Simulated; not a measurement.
Effect of the nuclear size on neutral darmstadtium, [Rn] 5f14 6d9 7s1. Calculated with a radial shooting solver on a logarithmic mesh with Libxc functionals: Dirac Kohn-Sham, LDA (Slater exchange, Perdew-Wang correlation), spin-unpolarised, spherical densities, finite nucleus; open shells fill j = l - 1/2 first; Fermi nuclear charge, rms radius 6.05 fm. The rms radius is varied about that value; shifts are against it.

rms radius (fm)  total energy shift (eV)  density at nucleus (e/bohr^3)  1s1/2 shift (meV)  2s1/2 shift (meV)  6s1/2 shift (meV)  6p1/2 shift (meV)  7s1/2 shift (meV)  6d5/2 shift (meV)  7p1/2 (empty) shift (meV)
5.3986                              -447                      3.212e+07            -161000             -33400               -161              -21.4              -16.5               3.03                     -0.535
5.568                               -332                      3.125e+07            -119000             -24800               -119              -15.9              -12.3               2.25                     -0.398
6.0522                                 0                      2.903e+07              0.000              0.000              0.000              0.000              0.000              0.000                      0.000
6.3185                               184                      2.795e+07              66200              13700               66.1               8.85               6.78              -1.25                      0.222
7.3232                               885                      2.452e+07             319000              66100                318               42.8               32.6              -6.00                       1.08

Slopes of the eigenvalues against <r^2> in GHz/fm^2, as finite differences over the two radii next to the reference (eigenvalue slopes, not the field-shift constants of lines): 1s1/2 5030000, 2s1/2 1040000, 6s1/2 5030, 6p1/2 671, 7s1/2 516, 6d5/2 -94.6, 7p1/2 (empty) 16.8.

Cost: 5 timed runs behind this took 0.17 to 0.18 s of wall time each (median 0.18 s), on one thread (processor not recorded).
